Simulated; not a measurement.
All-electron atom: No23+ in [Xe] 4f14 5d10 6s1. Calculated with a radial shooting solver on a logarithmic mesh with Libxc functionals: non-relativistic Kohn-Sham, LDA (Slater exchange, Perdew-Wang correlation), spin-unpolarised, spherical densities, point nucleus; relativity is left out, which matters for an element this heavy.

Normalised radial functions P(r) = r R(r), r in bohr:

| r | 4d | 4f | 5p |
|---|---|---|---|
| 0.001731 | 0.0002 | 0.0000 | 0.0081 |
| 0.002624 | 0.0006 | 0.0000 | 0.0179 |
| 0.004009 | 0.0021 | 0.0000 | 0.0388 |
| 0.006078 | 0.0070 | 0.0001 | 0.0801 |
| 0.009213 | 0.0218 | 0.0004 | 0.1557 |
| 0.01408 | 0.0661 | 0.0020 | 0.2786 |
| 0.02134 | 0.1807 | 0.0090 | 0.4209 |
| 0.03235 | 0.4354 | 0.0365 | 0.4736 |
| 0.04943 | 0.8726 | 0.1349 | 0.2215 |
| 0.07494 | 1.2408 | 0.4097 | -0.3657 |
| 0.1136 | 0.8595 | 0.9819 | -0.6442 |
| 0.1736 | -0.6996 | 1.7216 | 0.2125 |
| 0.2631 | -2.0006 | 1.9506 | 0.9304 |
| 0.3989 | -1.5160 | 1.2832 | -0.3613 |
| 0.6095 | -0.4007 | 0.3975 | -1.5553 |
| 0.9239 | -0.0301 | 0.0450 | -0.7687 |
| 1.401 | -0.0004 | 0.0011 | -0.0865 |
| 2.14 | 0.0000 | 0.0000 | -0.0012 |
| 3.244 | 0.0000 | 0.0000 | 0.0000 |

4d: eigenvalue -1637.1 eV, 1 radial node at r = 0.147 bohr, <r> = 0.309 bohr, 90 % of the charge inside 0.453 bohr. 4f: eigenvalue -1236.4 eV, 0 radial nodes, <r> = 0.288 bohr, 90 % of the charge inside 0.438 bohr. 5p: eigenvalue -790.09 eV, 3 radial nodes at r = 0.0588, 0.161, 0.368 bohr, <r> = 0.629 bohr, 90 % of the charge inside 0.882 bohr.

Time and hardware: the calculation behind this took 0.11 s on one thread (processor not recorded).
